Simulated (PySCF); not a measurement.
Here is a computed PBE0-D3(BJ)/def2-SVP geometry (Å):
```
B 
S   1  1.7872
B   2  1.8387  1  107.76
C   3  1.5673  2  115.30  1  -163.94
P   3  1.9083  2  123.24  1     8.31
H   1  1.2044  2  116.10  3   179.23
H   1  1.2042  2  122.03  3     0.55
H   4  1.0995  3  114.15  2  -155.27
H   4  1.1009  3  112.84  2   -29.47
H   4  1.1069  3  106.95  2    86.80
H   5  1.4201  3  100.96  2    47.94
H   5  1.4235  3   97.73  2   146.76
```
Z-matrix in Å and degrees, rows numbered from 1.

Neutral, closed shell.

**Question.** Which heavy atoms are bonded, and with what formal order?

**Answer.** B1–S2 (single); S2–B3 (single); B3–C4 (single); B3–P5 (single). Hydrogens: H6, H7 on B1; H8, H9, H10 on C4; H11, H12 on P5.

**Question.** Give the structure as a SMILES string.

**Answer.** `BSB(C)P`, CH7B2PS.

**Question.** What is the point group of this geometry?

**Answer.** C1 (no symmetry element, even within 0.4 Å).

**Question.** Describe the place of each heavy atom.

**Answer.** B1: three-coordinate boron; S2: sulfur bonded to 2 B; B3: three-coordinate boron; C4: sp3 carbon bound to boron; P5: three-coordinate phosphorus.

**Question.** What is the arrangement about C4?

**Answer.** It has 4 neighbours (B3, H8, H9, H10) and is distorted tetrahedral (angles from 106.1° to 114.1°).

**Question.** What is the arrangement about B3?

**Answer.** It has 3 neighbours (S2, C4, P5) and is planar (angles 123.2°, 121.0° and 115.3°, sum 359.5°, 0.07 Å off the plane of its three neighbours).

Time and hardware: the PBE0-D3(BJ)/def2-SVP geometry optimisation behind this (12 atoms in its input) needed 18 s of wall time on one thread of Intel Xeon 6975P-C, with a peak memory of 0.48 GiB. The host was shared, so the time is rough.
